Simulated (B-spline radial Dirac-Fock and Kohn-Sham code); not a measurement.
Kohn-Sham estimates against Dirac-Fock for the levels of Np⁹⁺

System: Np⁹⁺, configuration [Xe] 4f14 5d10 5f1 6s2 6p3.

The density-functional columns are spherical, spin-unpolarised Dirac-Kohn-Sham results without Breit or QED terms: −ε is minus the orbital energy of the initial state and ΔSCF the difference of two total energies. The reference in the last column comes from relaxed Dirac-Fock hole states (ΔSCF) with Breit and QED corrections and a finite nucleus. All numbers are from a B-spline atomic structure program, in eV; a selection of levels is shown. The Kohn-Sham columns are given as differences from the reference. For the 1s level of heavy atoms much of the gap between ΔSCF and the reference is the Breit and QED part, -764.5 eV here; for other levels the error of the functional can be larger.

| level | LDA −ε − DF | LDA ΔSCF − DF | Dirac-Fock |
| --- | --- | --- | --- |
| K (1s) | -27.4 | +761.3 | 118805.4 |
| L1 (2s) | -190.2 | -34.4 | 22574.7 |
| L2 (2p1/2) | -114.7 | +88.6 | 21742.1 |
| L3 (2p3/2) | -158.3 | -0.6 | 17751.4 |
| M1 (3s) | -121.8 | -71.2 | 5890.6 |
| M2 (3p1/2) | -96.6 | -41.8 | 5514.4 |
| M3 (3p3/2) | -98.5 | -51.2 | 4584.3 |
| M4 (3d3/2) | -73.6 | -17.2 | 3994.4 |
| M5 (3d5/2) | -76.6 | -22.7 | 3809.3 |
| N1 (4s) | -74.4 | -49.4 | 1649.5 |
| N2 (4p1/2) | -63.3 | -38.2 | 1478.7 |
| N3 (4p3/2) | -62.1 | -38.9 | 1232.7 |
| N4 (4d3/2) | -47.1 | -23.8 | 960.9 |
| N5 (4d5/2) | -46.9 | -24.2 | 915.8 |
| N6 (4f5/2) | -25.3 | -1.8 | 556.3 |
| N7 (4f7/2) | -25.7 | -2.4 | 544.9 |
| O1 (5s) | -30.2 | -15.8 | 481.1 |
| O3 (5p3/2) | -24.5 | -11.5 | 352.2 |
| O4 (5d3/2) | -12.2 | -0.1 | 246.1 |
| O5 (5d5/2) | -12.3 | -0.5 | 237.0 |
| O6,7 (5f) | -7.1 | +2.7 | 128.1 |
| P1 (6s) | -6.6 | +1.7 | 169.4 |
| P2,3 (6p) | -5.4 | +2.0 | 137.0 |

Values without a named source are computed, but for edge energies of neutral atoms, which are taken from tables.
